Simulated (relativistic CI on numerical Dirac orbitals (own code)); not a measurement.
**Fl⁴⁷⁺: computed level list**

Method of calculation: Dirac-Coulomb-Breit CI, KLI orbitals optimised for each configuration, model QED, unscaled Slater integrals (own radial code, finite nucleus).

Configurations in the expansion (outside the closed core [Kr] 4d10): 4f14 5s2 5p5, 4f14 5s2 5p4 5d, 4f14 5s 5p6, 4f14 5s2 5p4 5f, 4f14 5s 5p5 5d, 4f14 5s2 5p4 5g, 4f14 5s 5p5 5f, 4f14 5s2 5p3 5d 5f, 4f14 5s 5p5 5g, 4f14 5s2 5p4 6s, 4f13 5s2 5p6, 4f14 5s 5p4 5d2. Double excitations out of closed p, d and f shells are left out; levels of such configurations are missing from the list, as are those of other unlisted configurations, and high levels can miss mixing partners.

The lowest level is 4f14 5s2 5p5 2P°_3/2, with 100 % of that term; Hund's rules for 4f14 5s2 5p5 give 2P° with J = 3/2, in agreement.

```
No.   Configuration  Term     J  E (10³ cm⁻¹)    %  Landé g  Lifetime (s)
  1    4f14 5s2 5p5   2P°   3/2           0.0  100    1.328              
  2      5p4(3P) 5d    4D   3/2        1360.5   33    1.188      1.06e-10
  3      5p4(3P) 5d    4D   5/2        1386.4   35    1.169      4.96e-11
  4      5p4(3P) 5d    4P   1/2        1388.9   51    1.736      9.67e-12
  5      5p4(3P) 5d    2F   7/2        1397.8   37    1.106      5.50e-03
  6      5p4(1S) 5d    2D   3/2        1468.2   67    0.828      8.50e-11
  7      5p4(1D) 5d    2F   7/2        1753.3   49    1.249      1.68e-06
  8      5p4(3P) 5d    4F   9/2        1761.3   67    1.256      1.89e-06
  9      5p4(3P) 5d    2P   1/2        1796.9   60    1.162      2.06e-12
 10      5p4(1S) 5d    2D   5/2        1860.8   55    1.210      9.54e-11
 11      5p4(3P) 5d    2P   3/2        1908.5   44    1.210      5.84e-13
 12      5p4(3P) 5d    2D   5/2        1941.1   62    1.191      4.09e-13
 13    4f14 5s2 5p5   2P°   1/2        2397.1  100    0.657      2.53e-09
 14     4f14 5s 5p6    2S   1/2        3380.0   92    1.995      1.89e-13
 15      5p4(1D) 5f   2F°   5/2        3565.5   41    1.000      6.18e-13
 16      5p4(1D) 5f   2D°   3/2        3578.0   39    0.869      6.13e-13
 17      5p4(3P) 5f   4F°   7/2        3590.6   39    1.101      5.79e-13
 18      5p4(3P) 5f   4D°   1/2        3599.9   67    0.216      6.13e-13
 19      5p4(3P) 5f   2G°   9/2        3603.7   36    1.074      5.21e-13
 20      5p4(1S) 5f   2F°   5/2        3669.5   60    0.920      5.68e-13
 21      5p4(1D) 5f   2G°   9/2        3685.7   50    1.191      7.61e-13
 22      5p4(3P) 5f   4G°  11/2        3693.9   67    1.209      7.17e-13
 23      5p4(3P) 5d    4D   1/2        3723.6   81    0.177      7.16e-12
 24      5p4(3P) 5f   2D°   3/2        3725.5   48    1.034      8.56e-13
 25      5p4(3P) 5f   2F°   7/2        3756.7   58    1.123      8.27e-13
 26      5p4(3P) 5d    4F   3/2        3760.9   35    0.924      3.88e-11
 27      5p4(3P) 5f   2D°   5/2        3771.7   48    1.073      8.23e-13
 28      5p4(3P) 5d    4F   5/2        3783.9   50    0.983      4.48e-12
 29      5p4(1S) 5f   2F°   7/2        3790.1   64    1.143      7.69e-13
 30      5p4(1D) 5d    2G   7/2        3791.9   59    1.005      4.53e-09
 31      5p4(3P) 5d    2D   5/2        3900.1   44    1.128      9.39e-14
 32      5p4(1D) 5d    2P   1/2        3902.1   32    1.770      6.82e-14
 33      5p4(1D) 5d    2P   3/2        3905.4   38    1.217      9.85e-14
 34      5p4(3P) 5d    4D   7/2        4132.0   46    1.306      3.30e-09
 35      5p4(3P) 5d    2P   3/2        4158.6   51    1.301      3.62e-11
 36      5p4(3P) 5d    2F   5/2        4172.4   46    1.122      2.28e-09
 37      5p4(1D) 5d    2G   9/2        4173.4   67    1.178      3.90e-09
 38      5p4(1D) 5d    2D   5/2        4193.8   49    1.279      4.84e-10
 39      5p4(1D) 5d    2F   7/2        4221.2   73    1.149      3.91e-09
 40      5p4(3P) 5d    2D   3/2        4350.0   65    0.889      3.57e-13
 41      5p4(3P) 5d    2P   1/2        4378.3   64    1.132      2.84e-13
 42      5p4(3P) 6s    4P   5/2        4485.5   68    1.466      5.87e-13
 43      5p4(3P) 6s    2P   3/2        4511.1   56    1.199      9.56e-14
 44      5p4(1S) 6s    2S   1/2        4566.1   65    1.998      1.79e-13
 45  4f14 5s 5p5 5d   4P°   1/2        4734.1   89    2.388      2.38e-13
```

Energies count from the lowest computed level; ° marks odd parity; lifetimes are radiative, by E1, M1, E2, M2, E3 decay to levels of this space only. Percentages are summed over parent terms; the parents shown are those of the largest component, closed shells are left out there.

The mean weight of the leading LS term, summed over parents, in these 45 levels is 57 %, and that of the leading jj configuration (from the same eigenvectors) 98 %, so jj coupling describes them better and the LS labels are nominal.

At this charge energies of transitions that change n are usually good to better than 1 %, and those within a shell (Δn = 0) to a few per cent.

LS names give the leading component of a level, which can be under half, so a name can repeat, a term be missing and a line seem to break the LS rules.

Timing: the run behind this took 0.77 s of wall time on one thread of Intel Xeon 6975P-C (Granite Rapids). The host was shared with other jobs, which can slow a run.
